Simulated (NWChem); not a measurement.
```csv
,SMILES,formula,geometry optimised at
A,N[SeH],NH3Se,PBE0-D3(BJ)/def2-TZVP
B,[F][BiH2],BiH2F,PBE-D3(BJ)/def2-SVP
C,[Mg]([F])[OH],MgHOF,PBE0/def2-SVP
D,[F][GeH],"GeHF, singlet",PBE0/def2-SVP
```

### Question
Rank by vertical ionisation energy (ΔSCF), lowest first, as NWChem gives it at PBE/def2-TZVP; def2 core potentials past Kr. Flexible species stand in one conformer each, which need not be the lowest.

### Answer
A (9.22 eV), D (9.67 eV), B (10.20 eV), C (10.80 eV)
